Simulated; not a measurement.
Results of a calculation; reference values are marked as such.
Db5+, 100 electrons, occupied as [Rn] 5f14 (the NIST ground configuration). Level of theory: scalar-relativistic Kohn-Sham, PBE, spin-polarised, spherical densities, finite nucleus; Fermi nuclear charge, rms radius 5.96 fm (estimated from 0.836 A^(1/3) + 0.57 fm) (a radial shooting solver on a logarithmic mesh with Libxc functionals).

Radial electron density D(r) = 4 pi r^2 rho(r):

r (bohr),D(r) (e/bohr)
0.0005501,23.09
0.0006353,27.43
0.0007338,32.47
0.0008474,38.27
0.0009786,44.90
0.00113,52.43
0.001316,61.37
0.00152,70.78
0.001755,81.05
0.002027,92.05
0.002341,103.6
0.002703,115.3
0.003122,126.8
0.003605,137.5
0.004164,146.8
0.004809,154.0
0.005553,158.6
0.006414,159.9
0.007466,157.9
0.008623,153.1
0.009958,146.7
0.0115,140.5
0.01328,136.9
0.01534,138.3
0.01772,146.4
0.02046,161.3
0.02363,180.7
0.02729,199.8
0.03151,212.7
0.03639,214.5
0.04203,204.4
0.04893,186.4
0.05651,172.7
0.06526,171.8
0.07537,185.5
0.08704,204.3
0.1005,212.4
0.1161,199.2
0.1341,170.4
0.1548,145.5
0.1788,141.1
0.2065,153.7
0.2385,161.8
0.2755,147.1
0.3207,110.9
0.3703,78.06
0.4277,62.25
0.4939,60.92
0.5704,61.45
0.6588,55.85
0.7608,45.36
0.8787,34.63
1.015,25.99
1.172,19.09
1.353,13.10
1.563,7.984
1.82,3.982
2.102,1.695
2.427,0.5812
2.803,0.1547
3.237,0.03048
3.738,0.004246
4.317,0.0003984

D(r) has 5 maxima, at r = 0.00636, 0.0347, 0.0989, 0.237, 0.544 bohr, and minima at 0.0138, 0.0612, 0.170, 0.467 bohr, inside which lie 1.80, 10.62, 30.24, 63.15 electrons.

The calculation behind this needed 0.37 s of wall time on one thread (processor not recorded).
